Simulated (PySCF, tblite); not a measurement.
C6H4F3P.
InChI=1S/C6H4F3P/c7-6(8,9)5-1-3-10-4-2-5/h1-4H

Method: PBE0/def2-SVPD in PySCF (dipole) on a GFN2-xTB geometry, gas phase.

Masses are those of the commonest isotopes; rigid-rotor values at the optimised geometry. 

(1) Give the principal moments of inertia and the rotational constants in MHz.

(2) What kind of rotor is it?

(3) Is it planar, by Δ = Ic − Ia − Ib?

(4) Give the other two planar moments, Paa and Pbb, and the rms extents of the mass along the axes.

(5) Give the coordinates in the principal-axis frame, origin at the centre of mass.

(6) Predict some low-J microwave lines.

Answers

(1) Ia = 186.11, Ib = 725.58, Ic = 823.97 u·Å²; 505379 MHz·u·Å²/I gives A = 2715, B = 696.5, C = 613.3 MHz.

(2) A near-prolate asymmetric top. Ray's parameter κ = (2B − A − C)/(A − C) = -0.921; −1 is the prolate and +1 the oblate limit.

(3) Not planar: Δ = Ic − Ia − Ib = -87.73 u·Å². For a rigid frame Δ = −2 Σ m c², so Σ m c² = 43.86 u·Å² lies off the ab plane: 0.00 from hydrogen and 43.86 from heavier atoms. The atom farthest from that plane is 1.17 Å away.

(4) Paa = Σ m a² = (Ib + Ic − Ia)/2 = 681.72 and Pbb = Σ m b² = (Ia + Ic − Ib)/2 = 142.25 u·Å². With the mass M = 164.00 u, the rms extents √(P/M) along a, b and c are 2.04, 0.93, 0.52 Å.

(5) The sense of each axis is arbitrary; atoms in the order of the calculation.
```json
{"atom": "F1", "mass (u)": "18.998", "a (Å)": "2.218", "b (Å)": "0.813", "c (Å)": "-0.939"}
{"atom": "C2", "mass (u)": "12.000", "a (Å)": "1.710", "b (Å)": "-0.010", "c (Å)": "-0.004"}
{"atom": "F3", "mass (u)": "18.998", "a (Å)": "2.265", "b (Å)": "-1.211", "c (Å)": "-0.215"}
{"atom": "F4", "mass (u)": "18.998", "a (Å)": "2.201", "b (Å)": "0.428", "c (Å)": "1.175"}
{"atom": "C5", "mass (u)": "12.000", "a (Å)": "0.209", "b (Å)": "-0.029", "c (Å)": "-0.015"}
{"atom": "C6", "mass (u)": "12.000", "a (Å)": "-0.467", "b (Å)": "-1.243", "c (Å)": "-0.008"}
{"atom": "C7", "mass (u)": "12.000", "a (Å)": "-1.842", "b (Å)": "-1.330", "c (Å)": "-0.002"}
{"atom": "P8", "mass (u)": "30.974", "a (Å)": "-2.941", "b (Å)": "0.013", "c (Å)": "0.003"}
{"atom": "C9", "mass (u)": "12.000", "a (Å)": "-1.808", "b (Å)": "1.330", "c (Å)": "-0.002"}
{"atom": "C10", "mass (u)": "12.000", "a (Å)": "-0.438", "b (Å)": "1.203", "c (Å)": "-0.009"}
{"atom": "H11", "mass (u)": "1.008", "a (Å)": "0.115", "b (Å)": "-2.154", "c (Å)": "-0.012"}
{"atom": "H12", "mass (u)": "1.008", "a (Å)": "-2.284", "b (Å)": "-2.317", "c (Å)": "0.001"}
{"atom": "H13", "mass (u)": "1.008", "a (Å)": "-2.224", "b (Å)": "2.329", "c (Å)": "0.002"}
{"atom": "H14", "mass (u)": "1.008", "a (Å)": "0.173", "b (Å)": "2.096", "c (Å)": "-0.013"}
```

(6) The dipole components are |μa| = 1.48 D, |μb| = 0.09 D, |μc| = 0.04 D. Intensities carry the squares of the components, which stand as 1.00 : 0.00 : 0.00 (a : b : c). Some lines, for components of 0.1 D or more:

```tsv
type	branch	J(Ka,Kc)	MHz	lower level (cm⁻¹)
a	Q	3(1,2) ← 3(1,3)	499	0.323
a	Q	4(1,3) ← 4(1,4)	831	0.492
a	Q	5(1,4) ← 5(1,5)	1246	0.703
a	R	1(0,1) ← 0(0,0)	1310	0.000
a	R	2(1,2) ← 1(1,1)	2537	0.111
a	R	3(0,3) ← 2(0,2)	3920	0.131
a	R	4(0,4) ← 3(0,3)	5214	0.262
a	R	4(3,2) ← 3(3,1)	5244	0.881
a	R	5(1,5) ← 4(1,4)	6331	0.492
a	R	5(2,4) ← 4(2,3)	6544	0.712
a	R	5(4,2) ← 4(4,1)	6555	1.537
a	R	5(3,2) ← 4(3,1)	6558	1.056
a	R	5(2,3) ← 4(2,2)	6593	0.713
a	R	5(1,4) ← 4(1,3)	6746	0.519
```

Its lowest GFN2-xTB frequency is 6 cm⁻¹, too small to tell a flat minimum from a shallow saddle. Zero-point vibration and centrifugal distortion are left out.

On an x86-64 server with one thread, no GPU (shared host), this took 40 s of wall time. This is the PBE0/def2-SVPD job that gave the dipole, with the excitations it also computed.

Conformer computed: `[F:1][C:2]([F:3])([F:4])[c:5]1[cH:6][cH:7][p:8][cH:9][cH:10]1`: F1–C2–C5–C6 132°.
